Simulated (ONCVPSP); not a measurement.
## mendelevium (Md) ONCV: all-electron and pseudo phase curves

mendelevium, optimised norm-conserving Vanderbilt (ONCV), made with ONCVPSP 4.0.1 (Wu-Cohen, scalar-relativistic). Core [Xe] 4f14 5d10, reference 5f12.5 6s2 6p6 6d0.5 7s2. Waves: 6s+7s: rc 1.70 bohr, ncon 3, nbas 7, qcut 5.4 1/bohr, 2 projectors; 6p: rc 2.05 bohr, ncon 4, nbas 8, qcut 8 1/bohr, 1 projector; 6d: rc 3.70 bohr, ncon 3, nbas 8, qcut 4.9 1/bohr, 2 projectors, debl 3.4 Ha; 5f: rc 1.35 bohr, ncon 4, nbas 9, qcut 11.2 1/bohr, 2 projectors, debl 0.6 Ha. Local part: polynomial inside 1.00 bohr (lpopt 5, dvloc0 2 Ha). Core correction: none.

The phase is arctan(r·R′/R) of the radial function R(r), unwrapped; energies in Ha, scanned from -4 to 5 Ha. A pole is an energy at which the radial function vanishes at the test radius. The pseudo phase is shifted by a multiple of π to meet the all-electron one at the reference energy, and phase errors are pseudo minus all-electron; the curves can meet again beyond the range given. Levels narrower than the energy grid can be missing from the lists of poles.

For each channel, where are the poles, and over which energies does the pseudopotential scatter like the atom?

```
channel  radius (bohr)  reference energy (Ha)  poles, all-electron     poles, pseudo  unbroken range about the reference energy with phases within 0.05 rad  phase error 1 Ha above the reference energy (rad)
      s           1.72                  -0.17                -1.55             -1.55                                                        the whole range                                             -0.000
      p           2.09                  -1.00                -0.36             -0.36                                                              below 1.4                                             -0.002
      d           3.75                  -0.04     0.15, 1.70, 4.29  0.15, 1.71, 4.30                                                        the whole range                                             +0.006
      f           1.37                  -0.29                 0.83              0.83                                                        the whole range                                             -0.000
```

Note: ghosts flagged at negative energy: s at -232.7 eV, p at -132.0 eV; GHOST(+) flagged for d at 186.8 eV. A true bound ghost makes a file unfit for plane-wave use.

Phases in the f channel:

```
E (Ha)  all-electron  pseudo
 -3.98         1.205   1.205
 -3.74         1.186   1.186
 -3.50         1.163   1.163
 -3.26         1.137   1.137
 -3.02         1.104   1.104
 -2.78         1.065   1.065
 -2.54         1.014   1.014
 -2.30         0.948   0.948
 -2.06         0.858   0.858
 -1.82         0.730   0.730
 -1.58         0.538   0.538
 -1.34         0.248   0.248
 -1.10        -0.150  -0.150
 -0.86        -0.573  -0.573
 -0.62        -0.903  -0.903
 -0.38        -1.126  -1.126
 -0.14        -1.276  -1.276
  0.10        -1.381  -1.381
  0.34        -1.458  -1.458
  0.58        -1.519  -1.519
  0.82        -1.569  -1.569
  1.06        -1.611  -1.611
  1.30        -1.649  -1.649
  1.54        -1.684  -1.684
  1.78        -1.717  -1.717
  2.02        -1.750  -1.750
  2.26        -1.783  -1.783
  2.50        -1.818  -1.818
  2.74        -1.856  -1.856
  2.98        -1.897  -1.897
  3.22        -1.944  -1.945
  3.46        -1.999  -2.000
  3.70        -2.065  -2.066
  3.94        -2.146  -2.147
  4.18        -2.248  -2.250
  4.42        -2.380  -2.382
  4.66        -2.551  -2.554
  4.90        -2.769  -2.773
```

Time and hardware: the ONCVPSP run behind this took 5.2 s (wall time) on one thread (processor not recorded).
